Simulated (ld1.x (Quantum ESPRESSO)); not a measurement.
**Building the PAW potential for W (Z = 74) (PBE, scalar-relativistic).**

Input for ld1.x (Quantum ESPRESSO) 7.5:

```
&input
   title='W', zed=74., rel=1, dft='PBE', iswitch=3,
   config='[Xe] 4f14 5d3 6s0 6p0',
   nld=3, rlderiv=3.80, eminld=-4.0, emaxld=5.0, deld=0.02
 /
 &inputp
   pseudotype=3, lpaw=.true., tm=.true., lloc=-2, rcloc=2.30,
   nlcc=.true., new_core_ps=.true., rcore=1.25,
   which_augfun='BESSEL', rmatch_augfun=1.30,
   file_pseudopw='W.UPF', file_wfcaegen='ae.wfc', file_wfcncgen='nc.wfc', file_beta='beta', file_chi='chi', file_wfcusgen='us.wfc'
 /
6
6S  1  0   0.00   0.00  1.80  2.25  0.0
6S  1  0   0.00   1.65  1.80  2.25  0.0
6P  2  1   0.00   0.00  3.00  3.50  0.0
6P  2  1   0.00   2.45  3.00  3.50  0.0
5D  3  2   3.00   0.00  1.70  1.85  0.0
5D  3  2   0.00  -0.25  1.70  1.85  0.0
 &test
   configts(1)='5d3 6s0 6p0'
 /
```

Command:

```bash
ld1.x < W.in > W.out
```

Resulting log (shortened: banner, matrices, multipoles, cross overlaps and the repeated all-electron block are left out):

```
[... start of the log left out ...]
     s(4F/4F) =  1.000000  <r> =   0.6064  <r2> =    0.4611  r(max) =   0.4310
     s(5D/5D) =  1.000000  <r> =   1.7558  <r2> =    3.5688  r(max) =   1.4311
     s(6S/6S) =  1.000000  <r> =   2.6082  <r2> =    7.5844  r(max) =   2.3595
     s(6P/6P) =  1.000000  <r> =   3.1514  <r2> =   11.0731  r(max) =   2.8819

     ------------------------ End of All-electron run ------------------------

     --------------------- Generating PAW atomic setup --------------------

      Generating local potential from pseudized AE potential:
      Matching radius rcloc =   2.3000
      Enforcing V''(0)=0 (lloc=-2)

      Local pseudo, rcloc= 2.273 Estimated cut-off energy=     5.98 Ry

      Computing core charge for nlcc:

       r > 1.26 : true rho core
      Core charge pseudized with two Bessel functions
      Integrated core pseudo-charge :  18.79
      Wfc-us  6S rcutus= 2.273  Estimated cut-off energy=     8.39 Ry
      Wfc-us  6S rcutus= 2.273  Estimated cut-off energy=    14.38 Ry
      Wfc-us  6P rcutus= 3.476  Estimated cut-off energy=     6.56 Ry
      Wfc-us  6P rcutus= 3.476  Estimated cut-off energy=     7.30 Ry
      Wfc-us  5D rcutus= 1.861  Estimated cut-off energy=    33.13 Ry
      Wfc-us  5D rcutus= 1.861  Estimated cut-off energy=    43.66 Ry

     Required augmentation: BESSEL   radius:    1.300000
     Suggested rho cutoff for augmentation:  57.75 Ry

 %%%%%%%%%%%%%%%%%%%%%%%%%%%%%%%%%%%%%%%%%%%%%%%%%%%%%%%%%%%%%%%%%%%%%%%%%%%%%%
     Error in routine new_paw_hamiltonian (1):
     negative rho
 %%%%%%%%%%%%%%%%%%%%%%%%%%%%%%%%%%%%%%%%%%%%%%%%%%%%%%%%%%%%%%%%%%%%%%%%%%%%%%

     stopping ...
```

The run stopped because the spherical valence density built from the smooth waves and the augmentation charge turned negative at some radius.

The run took about 0.75 s on one core of a shared server CPU.
